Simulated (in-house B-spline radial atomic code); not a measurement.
Configurations of Bh⁴⁺, with energies counted from [Rn] 5f14 (6d3/2)3. Computed with an all-electron radial atomic-structure program (B-spline basis): Dirac-Hartree-Fock, average of each configuration as written, Fermi nucleus of rms radius 5.97332 fm. Energies include first-order Breit, QED and recoil terms.

Occupations are held fixed; configurations that lie above the ionisation limit could autoionise.

| configuration | E - E(ref) (eV) | highest orbital | its <r> (bohr) |
| --- | --- | --- | --- |
| [Rn] 5f14 (6d3/2)2 (6d5/2)1 | 2.1847 | 6d5/2 | 1.863 |
| [Rn] 5f14 (6d5/2)3 | 5.7917 | 6d5/2 | 1.851 |
| [Rn] 5f14 (6d3/2)2 (7g9/2)1 | 40.891 | 7g9/2 | 12.5 |
| [Xe] 4f14 5d10 5f14 6s2 (6p1/2)2 (6p3/2)3 (6d3/2)2 (6d5/2)1 (6g9/2)1 | 78.278 | 6g9/2 | 8.608 |
| [Rn] (5f5/2)5 (5f7/2)8 (6d3/2)2 (6d5/2)1 (9f7/2)1 | 82.943 | 9f7/2 | 13.4 |
| [Xe] (4f5/2)6 (4f7/2)7 5d10 5f14 6s2 6p6 (6d3/2)3 (7f5/2)1 | 834.56 | 7f5/2 | 6.069 |

Problem. Order these further configurations by energy, lowest first.
A. [Rn] 5f14 (6d3/2)2 (9g9/2)1
B. [Xe] 4f14 5d10 5f14 6s2 (6p1/2)1 (6p3/2)4 (6d3/2)3 (6f5/2)1
C. [Xe] 4f14 (5d3/2)4 (5d5/2)5 5f14 6s2 6p6 (6d3/2)3 (10f5/2)1
D. [Xe] 4f14 5d10 5f14 6s2 (6p1/2)1 (6p3/2)4 (6d5/2)3 10s1
E. [Xe] (4f5/2)5 (4f7/2)8 5d10 5f14 6s2 6p6 (6d5/2)3 8s1

Solution. A (43.66 eV), B (94.737 eV), D (111.26 eV), C (253.56 eV), E (858.95 eV).

Problem. How far above the reference does [Xe] 4f14 5d10 5f14 6s2 (6p1/2)1 (6p3/2)4 (6d5/2)3 (9g7/2)1 lie?

Solution. 116.99 eV; its least bound orbital is 9g7/2 with <r> = 21.95 bohr.

Time and hardware: 13 timed runs behind this took 2.5 to 5.8 s of wall time each (median 3 s), on one thread (processor not recorded).
